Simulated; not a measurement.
Species: Am XXXIV. Configuration: [Kr] 4d10 4f14 5s2 (the NIST ground configuration).

Calculated with a radial shooting solver on a logarithmic mesh with Libxc functionals: scalar-relativistic Kohn-Sham, BLYP, spin-polarised, spherical densities, finite nucleus; Fermi nuclear charge, rms radius 5.9048 fm.

Energy parts (eV):
| part | energy |
|---|---|
| total | -812637.18 |
| kinetic | 969962.88 |
| electron-nucleus | -2004995.25 |
| Hartree | 234971.13 |
| exchange-correlation | -12575.93 |

Orbitals (lengths in bohr, moments of r in powers of bohr; r(max) is where P^2 peaks):
\begin{tabular}{lrrrrr}
orbital & occ. & eigenvalue (eV) & <r^4> & <r^2> & r(max) \\ \hline
1s & 2 & -126439.5 & 1.649e-07 & 0.0002389 & 0.007663 \\
2s & 2 & -24757.23 & 0.00002219 & 0.003551 & 0.04595 \\
2p & 6 & -20527.81 & 0.00002083 & 0.003227 & 0.03960 \\
3s & 2 & -7044.305 & 0.0007765 & 0.02269 & 0.1302 \\
3p & 6 & -5877.361 & 0.0009457 & 0.02460 & 0.1337 \\
3d & 10 & -4914.788 & 0.0007301 & 0.02050 & 0.1093 \\
4s & 2 & -2524.787 & 0.01489 & 0.1024 & 0.2882 \\
4p & 6 & -2139.126 & 0.02052 & 0.1193 & 0.3089 \\
4d & 10 & -1769.621 & 0.02441 & 0.1273 & 0.3104 \\
4f & 14 & -1387.860 & 0.02364 & 0.1187 & 0.2654 \\
5s & 2 & -1220.044 & 0.1837 & 0.3686 & 0.5692 \\
5p & 0 & -1076.671 & 0.2558 & 0.4340 & 0.6187 \\
6s & 0 & -734.1536 & 1.323 & 1.004 & 0.9857 \\
\end{tabular}

The highest occupied level is 5s at -1220.0 eV. The density falls to 0.001 e/bohr^3 at r = 1.24 bohr. Summed over all electrons, <r^2> = 5.019 bohr^2, which gives a Langevin (diamagnetic) susceptibility term of -3.97 x 10^-6 cm^3/mol. For comparison, the ionisation energy in NIST's Atomic Spectra Database is 1240 eV (theoretical). In exact Kohn-Sham theory the highest level is minus the ionisation energy; the functional's error, spin-orbit coupling or QED terms that a run lacks, the filling of open shells and the uncertainty of a tabulated value can all part the two.

Beside tabulated values, note that scalar-relativistic runs lack spin-orbit coupling.

Run time: the calculation behind this took 0.33 s of wall time on one thread (processor not recorded).
